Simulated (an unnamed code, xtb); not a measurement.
**Two isomers of C3H2MgO**

We compare I, `O=CC#[C][MgH]`, a singlet, with II, `O=[C]1C=[CH][Mg]1`, a singlet. Both are isolated molecules in the gas phase, relaxed with PBE0-D3(BJ)/pcseg-1.

Problem. Estimate which is lower in electronic energy at CCSD(T)/def2-SVP + ΔMP2/def2-TZVPP, and by roughly how much.

Solution. Not settled: CCSD(T)/def2-SVP + ΔMP2/def2-TZVPP gives E(II) − E(I) = −1.87 kcal/mol, but this leans on the basis-set step: CCSD(T) alone gives +2.35 kcal/mol.

Level by level:

```json
{"level": "GFN2-xTB", "geometry": "GFN2-xTB", "E(II) − E(I) (kcal/mol)": "−1.92", "departure from the last row (kcal/mol)": "−0.05", "job, with rough time for the two": "optimisation"}
{"level": "HF/STO-3G", "geometry": "GFN2-xTB", "E(II) − E(I) (kcal/mol)": "+25.44", "departure from the last row (kcal/mol)": "+27.31", "job, with rough time for the two": "single point, 0.36 s"}
{"level": "r2SCAN-D4/def2-SVP", "geometry": "GFN2-xTB", "E(II) − E(I) (kcal/mol)": "−5.52", "departure from the last row (kcal/mol)": "−3.64", "job, with rough time for the two": "single point, 3 s"}
{"level": "PBE0-D3(BJ)/pcseg-1", "geometry": "PBE0-D3(BJ)/pcseg-1", "E(II) − E(I) (kcal/mol)": "−5.67", "departure from the last row (kcal/mol)": "−3.80", "job, with rough time for the two": "optimisation, 29 s"}
{"level": "HF/def2-SVP", "geometry": "PBE0-D3(BJ)/pcseg-1", "E(II) − E(I) (kcal/mol)": "+17.14", "departure from the last row (kcal/mol)": "+19.01", "job, with rough time for the two": "part of the CCSD(T) run"}
{"level": "MP2/def2-SVP", "geometry": "PBE0-D3(BJ)/pcseg-1", "E(II) − E(I) (kcal/mol)": "+4.54", "departure from the last row (kcal/mol)": "+6.42", "job, with rough time for the two": "part of the CCSD(T) run"}
{"level": "CCSD(T)/def2-SVP", "geometry": "PBE0-D3(BJ)/pcseg-1", "E(II) − E(I) (kcal/mol)": "+2.35", "departure from the last row (kcal/mol)": "+4.22", "job, with rough time for the two": "single point"}
{"level": "CCSD(T)/def2-SVP + ΔMP2/def2-TZVPP", "geometry": "PBE0-D3(BJ)/pcseg-1", "E(II) − E(I) (kcal/mol)": "−1.87", "departure from the last row (kcal/mol)": "", "job, with rough time for the two": "single point, 26 s"}
```

As drawn, II has 1 C=C, 1 C–Mg, 1 C–H in place of 1 C≡C, 1 Mg–H. Structure I has no ring, II a 4-membered ring.

HF/STO-3G, HF/def2-SVP, MP2/def2-SVP, CCSD(T)/def2-SVP put the two in the other order. The largest departure from CCSD(T)/def2-SVP + ΔMP2/def2-TZVPP is that of HF/STO-3G, 27.31 kcal/mol. The last row adds to CCSD(T) the change of the MP2 difference between the two basis sets, here −4.22 kcal/mol, a large step that makes the value less sure.

With harmonic frequencies from PBE0-D3(BJ)/pcseg-1 (ideal gas, rigid rotor, one conformer each, 298.15 K, 1 atm): the zero-point term adds +3.41 kcal/mol; ΔH is +0.68 and ΔG +2.61 kcal/mol.

The T1 diagnostic of structure II is large, so the coupled-cluster value is less sure. The correlated steps freeze 5 core orbitals; the last core shell of Mg is correlated, in a basis made for valence electrons. Programs: unnamed code, xtb 6.7.1; the last row on 1 thread of Intel(R) Xeon(R) Platinum 8488C (Sapphire Rapids) on a shared host.

Wall times with 7 atoms in the input: unnamed code (12 runs), 0.18 to 62 s each. They ran on one thread of Intel Xeon Platinum 8488C (Sapphire Rapids). The machines were shared, so the times are rough. The unnamed code was a development build.
